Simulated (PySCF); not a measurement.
Order these species by their calculated properties.

Each SMILES stands for a single optimised conformer of the isolated species, non-relativistic unless stated. Electronic properties by PySCF.

The conformers computed, where there is a choice (atom-mapped SMILES and torsion angles):
- `[CH3:1]/[CH:2]=[C:3](/[CH3:4])[CH2:5][CH:6]([Cl:7])[Cl:8]`: C2–C3–C5–C6 75°, C3–C5–C6–Cl7 -174°
- `[CH3:1][N:2]([CH3:3])[C:4](=[O:5])[CH:6]=[O:7]`: C1–N2–C4–O5 2°, N2–C4–C6–O7 25°
- `[CH2:1]=[CH:2][O:3][CH2:4][C:5]([NH2:6])=[O:7]`: C1–C2–O3–C4 0°, C2–O3–C4–C5 180°, O3–C4–C5–N6 0°, H–N6–C5–C4 180°, H–N6–C5–C4 0°
- `[CH3:1][C:2]#[C:3][SiH2:4][PH2:5]`: H–P5–Si4–C3 46°, H–P5–Si4–C3 -46°
- `[O:1]=[CH:2][CH:3]=[O:4]`: O1–C2–C3–O4 180°
- `[NH2:1][C:2](=[O:3])[CH:4]1[CH2:5][O:6][CH2:7]1`: N1–C2–C4–C5 -48°, H–N1–C2–O3 0°, H–N1–C2–O3 180°
- `[CH3:1]/[CH:2]=[C:3](\[CH3:4])[C@H:5]([Cl:6])[CH2:7][Cl:8]`: C2–C3–C5–Cl6 -115°, C3–C5–C7–Cl8 -61°

Task: Rank by HOMO energy, highest first (PBE0/def2-SVPD at GFN2-xTB geometries).
A. `C/C=C(/C)CC(Cl)Cl`
B. `CN(C)C(=O)C=O`
C. `C=C1C(=O)C=CC1=O`
D. `C=COCC(N)=O`

Result: A (-7.14 eV), D (-7.26 eV), B (-7.44 eV), C (-7.62 eV).

Task: By how much do the two ends of that ranking differ?

Result: By 0.48 eV, between `C/C=C(/C)CC(Cl)Cl` and `C=C1C(=O)C=CC1=O`.

Task: Rank by smallest rotational constant, lowest first (GFN2-xTB).
A. `CC#C[SiH2]P`
B. `CN(C(=O)C=O)C`
C. `C=C1C(=O)C=CC1=O`
D. `C/C=C(\C)[C@H](Cl)CCl`
E. `C1(COC1)C(N)=O`
F. `O=CC=O`

Result: D (0.720 GHz), A (1.038 GHz), C (1.368 GHz), B (1.567 GHz), E (1.862 GHz), F (4.403 GHz).

Task: By how much do the two ends of that ranking differ?

Result: By 3.683 GHz, between `O=CC=O` and `C/C=C(\C)[C@H](Cl)CCl`.

Task: Rank by lowest triplet excitation (Tamm–Dancoff), highest first (TDA PBE0/def2-SVPD at GFN2-xTB geometries).
A. `CC#C[SiH2]P`
B. `C=COCC(N)=O`
C. `C(=O)C(N(C)C)=O`
D. `C/C=C(\C)[C@H](Cl)CCl`
E. `C1(C(=O)C=CC1=O)=C`

Result: A (4.80 eV), B (4.52 eV), D (4.12 eV), C (2.69 eV), E (2.53 eV).

Task: Give the two extremes of that set in kJ/mol.

Result: `C=C1C(=O)C=CC1=O`: 244 kJ/mol; `CC#C[SiH2]P`: 463 kJ/mol.

Task: Rank by electronic spatial extent ⟨r²⟩ about the centre of nuclear charge, lowest first (PBE0/def2-SVPD at GFN2-xTB geometries).
A. `NC(=O)COC=C`
B. `CN(C)C(=O)C=O`
C. `[C@H](/C(=C/C)C)(CCl)Cl`
D. `CC#C[SiH2]P`
E. `C=C1C(=O)C=CC1=O`

Result: B (761 bohr²), E (818 bohr²), A (940 bohr²), D (1097 bohr²), C (1635 bohr²).

Task: Rank by HOMO–LUMO gap, highest first (PBE0/def2-SVPD at GFN2-xTB geometries).
A. `C=C1C(=O)C=CC1=O`
B. `CC#C[SiH2]P`
C. `C=COCC(N)=O`
D. `C/C=C(\C)[C@H](Cl)CCl`
E. `O=CC(N(C)C)=O`

Result: C (7.71 eV), B (7.06 eV), D (6.88 eV), E (5.25 eV), A (4.71 eV).

Task: Give the two extremes of that set in kcal/mol.

Result: `C=C1C(=O)C=CC1=O`: 109 kcal/mol; `C=COCC(N)=O`: 178 kcal/mol.

Task: Rank by dipole moment, highest first (PBE0/def2-SVPD at GFN2-xTB geometries).
A. `C/C=C(/C)CC(Cl)Cl`
B. `C/C=C(\C)[C@H](Cl)CCl`
C. `C(#C[SiH2]P)C`
D. `CN(C)C(=O)C=O`

Result: D (3.07 D), A (2.39 D), C (2.18 D), B (1.13 D).

Run times: 8 timed runs behind this (inputs of 6 to 18 atoms) needed 5.2 to 67 s of wall time each (median 53 s), on one thread of various Arm Neoverse and Intel Xeon processors (where recorded). Some hosts were shared, so the times are rough.
